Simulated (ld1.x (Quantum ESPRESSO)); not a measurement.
**Pseudopotential generation for neptunium: TM semilocal, PBE, scalar-relativistic.**

| Item | Value |
| --- | --- |
| Element | neptunium |
| Generator | ld1.x (Quantum ESPRESSO) 7.5 |
| Type | norm-conserving Troullier–Martins (semilocal form) |
| Functional | PBE |
| Relativity | scalar-relativistic |
| Frozen core | [Xe] 4f14 5d10 |
| Valence charge | 15 |
| Reference configuration | 5f4 6s2 6p6 6d1 7s2 7p0 |
| Partial waves | 6s (bound): rc 2.30 bohr; 6p (bound): rc 2.80 bohr; 6d (bound): rc 2.70 bohr; 5f (bound): rc 1.55 bohr |
| Local potential | the f channel |
| Core correction | none |

Occupied shells without a wave of their own: 7s. They enter only through the test configuration that unscreens the potential.

All-electron outer shells of the reference configuration (PBE, scalar-relativistic, ld1.x):

```
shell  level (eV)  outermost node (bohr)  outermost maximum (bohr)
   5p     -217.36                   0.40                      0.69
   5d     -104.66                   0.42                      0.78
   6s      -49.96                   0.76                      1.32
   6p      -23.99                   0.87                      1.58
   7s       -4.30                   1.71                      3.42
   5f       -4.27                   0.43                      1.02
   6d       -2.26                   1.05                      2.35
   7p       -1.14                   2.17                      4.92
```

**Question.** Is a potential produced?

**Answer.** No. ld1.x (Quantum ESPRESSO) 7.5 stopped with "run_pseudo: Errors in PS-KS equation": the pseudo-atom solver did not find the valence states with the expected number of nodes, which is the usual sign of a ghost state. Before that it printed "Warning: n=2, l=0 expected 1 nodes, found 0".

The calculation behind this lasted 0.78 s of wall time on one thread (processor not recorded).
